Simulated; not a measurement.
Cost and result for the atomization energy of CH₇BClNSi (`BC[SiH](N)Cl`) (12 atoms, 11 bonds).

```xyz
12

B    -1.731    0.411    1.080
C    -0.339   -0.237    0.944
Si    0.442    0.299   -0.667
N     1.893   -0.560   -0.906
Cl   -0.962    0.013   -2.172
H    -1.828    1.552    1.431
H    -2.725   -0.192    0.805
H    -0.351   -1.332    0.928
H     0.385    0.121    1.685
H     0.764    1.742   -0.705
H     2.538   -0.254   -1.618
H     1.915   -1.562   -0.807
```

Total charge 0; spin multiplicity 1. All single points use the PBE0-D4/def2-TZVP geometry. It is one conformer, not always the lowest. Program: an electronic-structure code. All runs use 4 threads of an Arm Neoverse V2 on a shared host. Times are those of one run each, without the atoms' runs, and a repeat can differ threefold. Electronic energies, without spin–orbit coupling; frozen cores. CCSD(T)/CBS adds CCSD(T) − MP2 in def2-TZVPP to the MP2 limit, and its time is that of the two runs behind it. T1 = 0.010. B3LYP takes the VWN-RPA correlation (the form of Gaussian; ORCA's B3LYP/G).

CCSD(T)/CBS is a level of theory with its own doubt, some kJ/mol a heavy atom from the limit and from the frozen cores, so smaller differences don't rank the functionals.

```tsv
level	functions	wall time	atomization (kcal/mol)	difference from CCSD(T)/CBS	per bond
PBE-D4/def2-TZVPP (with forces)	275	2.6 s	1030.0	12.0	1.1
PBE0-D4/def2-TZVPP	275	3.2 s	1020.0	2.0	0.2
r2SCAN-D4/def2-TZVPP (with forces)	275	4.8 s	1021.7	3.7	0.3
B3LYP-D4/def2-TZVPP (with forces)	275	4.8 s	1020.7	2.7	0.2
B2PLYP/def2-TZVPP	275	5.5 s	1008.3	-9.7	-0.9
ωB97X-V/def2-TZVPP	275	8 s	1024.5	6.5	0.6
ωB97M-V/def2-TZVPP (with forces)	275	12 s	1025.7	7.7	0.7
MP2/def2-QZVPP	521	22 s	1020.1	2.1	0.2
CCSD(T)/def2-TZVPP	275	2.8 min	990.7	-27.3	-2.5
CCSD(T)/CBS(def2)	–	3.1 min	1018.0	0.0	0.0
```

From PBE to PBE0 (25 % exact exchange), in def2-TZVPP and without D4, the atomization energy moves by −9.0 kcal/mol: exact exchange takes away binding that semilocal exchange gives to molecules. In def2-TZVPP, CCSD(T) changes the Hartree–Fock value by +226.8 kcal/mol (the triples alone add +12.5 kcal/mol) and MP2 changes it by +239.9 kcal/mol; breaking electron pairs costs correlation energy, which Hartree–Fock lacks. The D4 term adds +10.7 kcal/mol with B3LYP and +5.7 kcal/mol with PBE0; it sums over pairs of atoms, weighted by their polarisabilities, and B3LYP, whose exchange is more repulsive, gets the larger term.
